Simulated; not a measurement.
A barrier at the coupled-cluster level

Start structure (C2H10F2Si, singlet), relaxed at PBE0-D4/def2-TZVP:

```
15
angstrom
Si -0.6471 -0.0674 -0.0330
H -0.1442 0.2541 1.3582
C -2.0799 -1.2412 0.1870
C 0.7621 -0.7748 -1.0202
H -1.1071 1.2290 -0.5981
H 2.3414 2.1893 0.3059
F 2.7456 2.0302 -0.5204
H 0.7428 1.4542 1.6122
F 1.3695 2.1503 1.7139
H -2.8658 -0.7953 0.8001
H -2.5124 -1.4957 -0.7841
H -1.7562 -2.1681 0.6659
H 0.4264 -1.0249 -2.0300
H 1.5787 -0.0536 -1.1017
H 1.1463 -1.6861 -0.5557
```

The step: C₂H₈Si (C[SiH2]C) + HF + HF → C₂H₇FSi (C[SiH](C)F) + HF + H₂; bonds formed: Si1–F7, H2–H8, H6–F9; bonds broken: Si1–H2, H6–F7, H8–F9. Computed with an electronic-structure code (basis: def2-TZVPP and def2-QZVPP); correlated methods freeze the cores. Extrapolation: Hartree–Fock as exp(−7.88 √X), correlation as X^−2.97. Energies below are by CCSD(T) at an estimated basis limit (MP2 extrapolated from triple and quadruple zeta, plus CCSD(T) − MP2 in triple zeta).

Task: What are the electronic barrier and the energy of the step, from the start structure to the end structure? (An estimate is asked for; the value comes from the calculation.)

Result: The calculation gives: Barrier 148.1 kJ/mol; step energy -115.6 kJ/mol (downhill); reverse barrier, their difference, 263.7 kJ/mol. Barrier and step energy count from the start structure, the reverse barrier from the end structure.

The saddle point: One imaginary mode of 1026i cm⁻¹.
```json
{"pair": "Si1–F7", "start (Å)": "4.02", "saddle (Å)": "1.99", "end (Å)": "1.63"}
{"pair": "H2–H8", "start (Å)": "1.51", "saddle (Å)": "0.92", "end (Å)": "0.75"}
{"pair": "H6–F9", "start (Å)": "1.71", "saddle (Å)": "1.14", "end (Å)": "0.93"}
{"pair": "Si1–H2", "start (Å)": "1.51", "saddle (Å)": "1.70", "end (Å)": "4.37"}
{"pair": "H6–F7", "start (Å)": "0.93", "saddle (Å)": "1.13", "end (Å)": "1.72"}
{"pair": "H8–F9", "start (Å)": "0.94", "saddle (Å)": "1.25", "end (Å)": "2.52"}
```

Zero-point energy (harmonic, PBE0-D4): ZPE is 300.0 kJ/mol at the start and 290.5 kJ/mol at the saddle, so the barrier goes from 148.1 to 138.6 kJ/mol.

No T1 diagnostic of these runs exceeds 0.012.

For scale, one of the runs: CCSD(T)/def2-TZVPP, 306 basis functions, launched by `dft run in.yaml --threads 8 --pin off --events-out ev --progress --plain --max-ram 19148MiB`. Hardware: 8 CPU threads of an Arm Neoverse N1, shared host. Wall time 6.8 min; peak host memory 11 GiB.
